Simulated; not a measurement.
Two isomers of C3H7BO: A = `B/C(O)=C/C`, B = `CB(C)C=O`.

Computed with an electronic-structure code on PBE0-D4/def2-TZVP structures; ΔE is electronic, products minus reactants. CCSD(T)/CBS adds triple-zeta CCSD(T) − MP2 to the extrapolated MP2 energy (def2 sets, frozen cores). DFT in def2-TZVPP. One conformer a species, not always the lowest.

Problem. Which isomer does CCSD(T)/CBS put lower? Give the gap. (Estimate.)

Solution. Computed: B, by 59.8 kJ/mol.

Problem. Give E(B) − E(A) in kJ/mol with CCSD(T)/def2-TZVPP, MP2/def2-TZVPP, CCSD/def2-TZVPP, B2PLYP, r2SCAN-D4, ωB97M-V, PBE0-D4. (Estimate.)

Solution. The program gave: CCSD(T)/def2-TZVPP -62.3, MP2/def2-TZVPP -61.5, CCSD/def2-TZVPP -65.4, B2PLYP -63.2, r2SCAN-D4 -62.5, ωB97M-V -65.1, PBE0-D4 -60.9. None reverses the order clearly.

Largest T1 diagnostic: 0.014.

In def2-TZVPP, CCSD(T) changes the Hartree–Fock value by +6.3 kJ/mol (the triples alone add +3.1 kJ/mol) and MP2 changes it by +7.1 kJ/mol.

Wall times of runs on species here (12 atoms): PBE0-D4/def2-TZVPP single point (2 runs), 2.7 to 8 s each; PBE0-D4/def2-TZVP vibrational analysis, 4.7 min. They ran on 4 threads of Arm Neoverse V1 or Intel Xeon at 2.5 GHz. The hosts were shared, and the program was a development build.
